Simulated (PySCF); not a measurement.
Compounds:
1. `O=C([SiH3])O[Si@H]([SiH3])C(F)F`, C₂H₈F₂O₂Si₃
2. SMILES [SiH3][Si@@](C)(Cl)O[SiH2]O, CH₉ClO₂Si₃
3. `InChI=1S/C8H13OP/c1-5-7-10(9,6-2)8(3)4/h6,8H,2H2,1,3-4H3/t10-/m1/s1`
4. 2,2,3,3,3-pentafluoro-1-propanol, C₃H₃F₅O
5. `c1c(N(CC)C)cccc1F`, C₉H₁₂FN
6. `C(=C(/OCC)[SiH2][SiH3])/[SiH2]F`, C₄H₁₃FOSi₃

PySCF 2.14.0 with density-fitted response routines calculation with PBE0/pcSseg-1 with gauge-including orbitals and structure optimised with GFN2-xTB; averaged over atoms made equivalent by symmetry, fast rotation or ring inversion, a single conformation, non-relativistic, no solvent.

Chemical shifts δ = σref − σ; ¹H (σref 31.72), ¹³C (σref 186.93) against TMS, all at this level. Shifts are as computed. Against solution values, carbons near 30 ppm lie about +3 ppm off and those near 130 ppm about +5 ppm. Of 1211 compounds with measured shifts, 218 miss one by over three times the rms of a fit or turn the order of signals round; such compounds aren't used in these exercises. OH and NH positions are gas-phase values without hydrogen bonding to other molecules.

Task: Which show a ¹³C signal above 185 ppm?

Result: 1 (190.9: carbonyl carbon).

Task: Which show a ¹³C signal between 160 and 185 ppm?

Result: 5 (175.0: aromatic carbon bearing fluorine); 6 (179.8: alkene carbon bearing oxygen).

Task: Which give exactly 4 ¹³C signals?

Result: 6 (δ 179.8, 122.7, 70.2, 17.8).

Time and hardware: 6 timed runs behind this (PBE0/pcSseg-1 NMR shielding; inputs of 12 to 23 atoms) took 21 s to 2.8 min of wall time each (median 43 s), on one thread of various Arm Neoverse and Intel Xeon processors (where recorded). Some hosts were shared with other jobs.
